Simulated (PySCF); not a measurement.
Isomers C$_{5}$H$_{10}$OSi:

A. SMILES O(C=C)/C([SiH3])=C/C
B. SMILES CC1=CC[Si@]1(C)O
C. `C(O[SiH3])[C@]12C[C@H]1C2`
D. SMILES C(=C)/C=C\[SiH2]OC

Spectrum 1. 1H NMR (500 MHz, computed): δ 7.04 (m, 1H), 1.78 (s, 3H), 1.74 (m, 1H), 1.70 (m, 1H), 1.64 (br s, 1H), 0.31 (s, 3H). 13C{1H} NMR (computed): δ 163.0 (C), 151.2 (CH), 30.0 (CH2), 21.1 (CH3), -2.0 (CH3).

Spectrum 2. 1H NMR (500 MHz, computed): δ 6.54 (m, 1H), 5.63 (q, 1H), 4.89 (m, 1H), 4.50 (m, 1H), 4.27 (s, 3H), 1.84 (d, 3H). 13C{1H} NMR (computed): δ 159.0 (C), 155.8 (CH), 121.9 (CH), 98.3 (CH2), 18.1 (CH3).

Spectrum 3. 1H NMR (500 MHz, computed): δ 7.27 (m, 1H), 7.22 (m, 1H), 5.75 (m, 1H), 5.74 (m, 1H), 5.66 (m, 1H), 5.13 (d, 2H), 3.71 (s, 3H). 13C{1H} NMR (computed): δ 160.1 (CH), 146.1 (CH), 132.6 (CH), 129.7 (CH2), 52.8 (CH3).

Spectrum 4. 1H NMR (500 MHz, computed): δ 4.97 (s, 3H), 4.24 (s, 2H), 1.61 (m, 1H), 1.23 (m, 2H), 0.54 (m, 2H). 13C{1H} NMR (computed): δ 69.8 (CH2), 34.1 (CH2), 14.5 (C), 4.6 (CH).

- structure optimised with GFN2-xTB
- shielding tensors at PBE0/pcSseg-1 (GIAO)
- program: PySCF 2.14.0 with density-fitted response routines
- non-relativistic, gas phase, equivalent nuclei averaged, single conformer

Chemical shifts δ = σref − σ; 1H (σref 31.72) and 13C (σref 186.93) vs TMS, all at this level. Where no couplings were computed, multiplicities follow the n + 1 count of equivalent neighbours, and m marks all less simple cases (inequivalent or close neighbours, rings, F or P nearby). Shifts are as computed. Against solution values, carbons near 30 ppm lie about +3 ppm off and those near 130 ppm about +5 ppm. Of 1211 compounds with measured shifts, 218 miss one by over three times the rms of a fit or turn the order of signals round; such compounds aren't used in these exercises. OH and NH positions are gas-phase values without hydrogen bonding to other molecules.

Task: Which spectrum belongs to which compound?

Result: 1–B, 2–A, 3–D, 4–C.

- Spectrum 1 (B): 5 13C signals; δC 163.0 is a fully substituted alkene carbon; δC 151.2 is an alkene CH.
- Spectrum 2 (A): 5 13C signals; δC 159.0 is an alkene carbon bearing oxygen; δC 155.8 is an alkene carbon bearing oxygen.
- Spectrum 3 (D): 5 13C signals; δC 160.1 is an alkene CH; δC 146.1 is an alkene CH.
- Spectrum 4 (C): 4 13C signals; δC 69.8 is an sp3 CH2 bonded to O; δC 34.1 is a three-membered-ring carbon.

Run times: 4 timed runs behind this (PBE0/pcSseg-1 NMR shielding; inputs of 17 atoms) took 24 to 46 s of wall time each, on one thread of Arm Neoverse N1 or Arm Neoverse V1 (where recorded). Some hosts were shared, so the times are rough.
